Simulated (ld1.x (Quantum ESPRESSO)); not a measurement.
Building the RRKJ potential for Hf (Z = 72) (PBE, scalar-relativistic).

Input for ld1.x (Quantum ESPRESSO) 7.5:

```
&input
   title='Hf', zed=72., rel=1, dft='PBE', iswitch=3,
   config='[Xe] 4f14 5d2 6s2 6p0',
   nld=4, rlderiv=2.05, eminld=-7.0, emaxld=5.0, deld=0.02
 /
 &inputp
   pseudotype=2, tm=.false., lloc=0,
   nlcc=.false.,
   file_pseudopw='Hf.UPF', file_wfcaegen='ae.wfc', file_wfcncgen='nc.wfc', file_beta='beta', file_chi='chi'
 /
4
5P  2  1   6.00   0.00  1.50  1.50  0.0
5D  3  2   2.00   0.00  1.90  1.90  0.0
4F  4  3  14.00   0.00  0.70  0.70  0.0
5S  1  0   2.00   0.00  1.40  1.40  0.0
 &test
   configts(1)='4f14 5s2 5p6 5d2 6s2 6p0'
 /
```

Command:

```bash
ld1.x < Hf.in > Hf.out
```

Output (shortened: banner, matrices, multipoles, cross overlaps and the repeated all-electron block are left out):

```
Program LD1 v.7.5
     --------------------------- All-electron run ----------------------------

     Hf
     scalar relativistic calculation

     atomic number is 72.00
     dft =PBE   lsd =0 sic =0 latt =0  beta=0.20 tr2=1.0E-14
     Exchange-correlation= PBE
                           (   1   4   3   4   0   0   0)
     mesh =1271 r(mesh) =  99.31870 a.u. xmin = -7.00 dx = 0.01250
     1 Ry =  13.60569312 eV, c = 137.03599908

     n l     nl                  e(Ry)          e(Ha)          e(eV)
     1 0     1S 1( 2.00)     -4798.6110     -2399.3055    -65288.4286
     2 0     2S 1( 2.00)      -820.6457      -410.3228    -11165.4529
     2 1     2P 1( 6.00)      -720.5158      -360.2579     -9803.1172
     3 0     3S 1( 2.00)      -186.9869       -93.4935     -2544.0869
     3 1     3P 1( 6.00)      -157.0786       -78.5393     -2137.1631
     4 0     4S 1( 2.00)       -37.6716       -18.8358      -512.5485
     4 1     4P 1( 6.00)       -27.8617       -13.9309      -379.0778
     3 2     3D 1(10.00)      -121.7032       -60.8516     -1655.8558
     5 0     5S 1( 2.00)        -4.9256        -2.4628       -67.0155
     5 1     5P 1( 6.00)        -2.6146        -1.3073       -35.5735
     4 2     4D 1(10.00)       -15.1900        -7.5950      -206.6705
     4 3     4F 1(14.00)        -1.2373        -0.6187       -16.8347
     5 2     5D 1( 2.00)        -0.1976        -0.0988        -2.6887
     6 0     6S 1( 2.00)        -0.3754        -0.1877        -5.1082
     6 1     6P 1( 0.00)        -0.1026        -0.0513        -1.3962

     final scf error:  9.5E-15 reached in  28 iterations

     Etot =  -30156.442974 Ry,  -15078.221487 Ha, -410299.308785 eV

     Ekin =   33046.727666 Ry,   16523.363833 Ha,  449623.635342 eV
     Encl =  -74400.522534 Ry,  -37200.261267 Ha,-1012270.677782 eV
     Eh   =   11812.508265 Ry,    5906.254132 Ha,  160717.362466 eV
     Exc  =    -615.156371 Ry,    -307.578186 Ha,   -8369.628810 eV

     normalization and overlap integrals

     s(1S/1S) =  1.000000  <r> =   0.0190  <r2> =    0.0005  r(max) =   0.0120
     s(2S/2S) =  1.000000  <r> =   0.0804  <r2> =    0.0076  r(max) =   0.0679
     s(2P/2P) =  1.000000  <r> =   0.0717  <r2> =    0.0063  r(max) =   0.0556
     s(3S/3S) =  1.000000  <r> =   0.2086  <r2> =    0.0498  r(max) =   0.1917
     s(3P/3P) =  1.000000  <r> =   0.2085  <r2> =    0.0504  r(max) =   0.1893
     s(4S/4S) =  1.000000  <r> =   0.4682  <r2> =    0.2475  r(max) =   0.4375
     s(4P/4P) =  1.000000  <r> =   0.4976  <r2> =    0.2818  r(max) =   0.4599
     s(3D/3D) =  1.000000  <r> =   0.1890  <r2> =    0.0419  r(max) =   0.1550
     s(5S/5S) =  1.000000  <r> =   1.1348  <r2> =    1.4495  r(max) =   1.0109
     s(5P/5P) =  1.000000  <r> =   1.3423  <r2> =    2.0507  r(max) =   1.1599
     s(4D/4D) =  1.000000  <r> =   0.5352  <r2> =    0.3323  r(max) =   0.4716
     s(4F/4F) =  1.000000  <r> =   0.6773  <r2> =    0.5953  r(max) =   0.4542
     s(5D/5D) =  1.000000  <r> =   2.5139  <r2> =    7.9530  r(max) =   1.6876
     s(6S/6S) =  1.000000  <r> =   3.4500  <r2> =   13.5887  r(max) =   2.8888
     s(6P/6P) =  1.000000  <r> =   5.1293  <r2> =   30.7367  r(max) =   4.0484

     ------------------------ End of All-electron run ------------------------

     --------------------- Generating NC pseudopotential ---------------------

      Generating local pot.: lloc=0, matching radius rcloc =   1.4000

      Wfc   5P  rcut= 1.489  Estimated cut-off energy=       80.43 Ry
      This function has    0 nodes for 0 < r <    1.489

      Wfc   5D  rcut= 1.912  Estimated cut-off energy=       63.09 Ry
      This function has    0 nodes for 0 < r <    1.912

      Wfc   4F  rcut= 0.704  Estimated cut-off energy=      595.52 Ry
      This function has    0 nodes for 0 < r <    0.704

     ------------------- End of pseudopotential generation -------------------

     Computing logarithmic derivative in   2.04849
     Message from routine compute phi:
     negative determinant

      ld=  -0.858824 f2ae -2.181742 faenor  0.626382

       Warning: n=4, l=3 expected 0 nodes, found 1
       Setting wfc to zero for this iteration
       (This warning will only be printed once per wavefunction)

     Computing logarithmic derivative in   2.04849
     Computing the partial wave expansion
       no projector for channel:   0
     R is outside the sphere for l=    1 j= 0.00
     R is outside the sphere for l=    2 j= 0.00
     R is outside the sphere for l=    3 j= 0.00

     ---------------------- Testing the pseudopotential ----------------------

     Hf
     scalar relativistic calculation

     atomic number is 72.00   valence charge is 26.00
     dft =PBE   lsd =0 sic =0 latt =0  beta=0.20 tr2=1.0E-14
     mesh =1271 r(mesh) =  99.31870 xmin = -7.00 dx = 0.01250

     n l     nl             e AE (Ry)        e PS (Ry)    De AE-PS (Ry)
     4 3     4F   1(14.00)       -1.23733       -1.23733        0.00000
     1 0     5S   1( 2.00)       -4.92555       -4.92557        0.00002
     2 1     5P   1( 6.00)       -2.61460       -2.61461        0.00001
     3 2     5D   1( 2.00)       -0.19761       -0.19761       -0.00000
     2 0     6S   1( 2.00)       -0.37544       -0.39237        0.01693  !
     3 1     6P   1( 0.00)       -0.10262       -0.10319        0.00057

     eps = 3.7E-15  iter = 19

     Etot =  -30156.442974 Ry,  -15078.221487 Ha, -410299.308785 eV
     Etotps =  -600.994999 Ry,    -300.497500 Ha,   -8176.953530 eV

     Ekin =     779.160882 Ry,     389.580441 Ha,   10601.023849 eV
     Encl =   -1187.082534 Ry,    -593.541267 Ha,  -16151.080671 eV
     Ehrt =     572.378212 Ry,     286.189106 Ha,    7787.602303 eV
     Ecxc =     -50.651098 Ry,     -25.325549 Ha,    -689.143295 eV
     Epseu=    -714.800461 Ry,    -357.400230 Ha,   -9725.355716 eV

     ---------------------- End of pseudopotential test ----------------------
```

Generation and configuration tests took about 1.9 s on one core of a shared server CPU.
